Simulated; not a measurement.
Sg II, configuration [Rn] 5f14 6d3 7s2. All-electron calculation, scalar-relativistic Kohn-Sham, PBEsol, spin-polarised, spherical densities, point nucleus; open shells are filled with parallel spins first (spin-orbit coupling, left out, can overturn this in heavy ions). Program: a radial shooting solver on a logarithmic mesh with Libxc functionals.

Unscreened Slater integrals over Kohn-Sham orbitals (cm^-1). They are taken over the spin-up orbitals.

F0(6d,6d): 92932
F2(6d,6d): 48778
F4(6d,6d): 32253
F0(6d,7s): 79463
G2(6d,7s): 30961
F0(6d,5f): 117600
F2(6d,5f): 33358
F4(6d,5f): 16439
G1(6d,5f): 13566
G3(6d,5f): 11183
G5(6d,5f): 8722.5
F0(6d,6p): 109680
F2(6d,6p): 51220
G1(6d,6p): 55601
G3(6d,6p): 34755
F0(7s,7s): 72129
F0(7s,5f): 91681
G3(7s,5f): 4317.5
F0(7s,6p): 87505
G1(7s,6p): 10265
F0(5f,5f): 230140
F2(5f,5f): 115680
F4(5f,5f): 76324
F6(5f,5f): 56382
F0(5f,6p): 167940
F2(5f,6p): 69312
G2(5f,6p): 38258
G4(5f,6p): 29333
F0(6p,6p): 144190
F2(6p,6p): 78894

Derived for the open shells (J is the average intra-shell exchange parameter used in DFT+U). 6d: Racah B = F2/49 - 5 F4/441 = 629.8 cm^-1, C = 35 F4/441 = 2560 cm^-1, C/B = 4.06, F4/F2 = 0.661, J = (F2 + F4)/14 = 5788 cm^-1.

Run time: the run behind this needed 0.41 s of wall time on one thread (processor not recorded).
